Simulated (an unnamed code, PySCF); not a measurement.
Pulling on the B1–H2 bond in BH6N (SMILES B.N) (multiplicity 1 held, fragments rigid). Energies count from the point at 1.208 Å.
Geometry at that point (charge 0, multiplicity 1):
```
atom    x (Å)    y (Å)    z (Å)
----  -------  -------  -------
B      0.2411   0.7165   0.5414
H      1.0605   0.2665   1.3068
H      0.6902   1.5428  -0.2170
H     -0.7851   1.0601   1.0786
N     -0.1889  -0.5612  -0.4241
H     -0.5824  -1.3176   0.1283
H      0.6167  -0.9253  -0.9248
H     -0.8834  -0.2803  -1.1103
```

R- and RO- levels are restricted; in cc, def2 and unpolarised 6-31G sets they are followed outwards from rest. Active spaces are followed from a long bond inwards. Levels need not reach the same state.

Correlated levels freeze the cores. Rows in 6-31G* carry no dispersion term and start afresh at each structure (6-31G* with six Cartesian d functions).

The values were computed with the unnamed code (Gaussian orbitals); PySCF for 6-31G* rows. Values without a source in brackets are computed.

Energies in kcal/mol.

```tsv
R (Å)	R-HF/cc-pVTZ	R-B3LYP/6-31G*	R-CCSD/cc-pVTZ	FIC-MRCISD+Q on CASSCF(2,2)/cc-pVTZ
0.967	23.1	23.7	22.7	22.7
1.087	4.6	4.8	4.5	4.6
1.208	0.0	0.0	0.0	0.0
1.329	2.9	2.8	2.9	2.8
1.450	9.9	9.7	9.7	9.6
1.631	23.8	23.2	23.1	22.8
1.812	38.8	37.7	37.4	36.8
2.114	62.4	60.3	59.5	58.2
2.416	82.8	79.5	77.6	75.3
2.779	103.1	97.8	94.0	90.1
3.262	124.1	115.9	108.0	101.2
3.866	143.7	131.3	116.3	106.4
```

Doubts at one or more of the structures used: a restricted determinant that unrestricted orbitals would lower (R-HF/cc-pVTZ, R-B3LYP/6-31G*, R-CCSD/cc-pVTZ); other coupled-cluster roots lie near (R-CCSD/cc-pVTZ); T1 above 0.05 (R-CCSD/cc-pVTZ).

The unnamed code is a quantum-chemistry and plane-wave program.
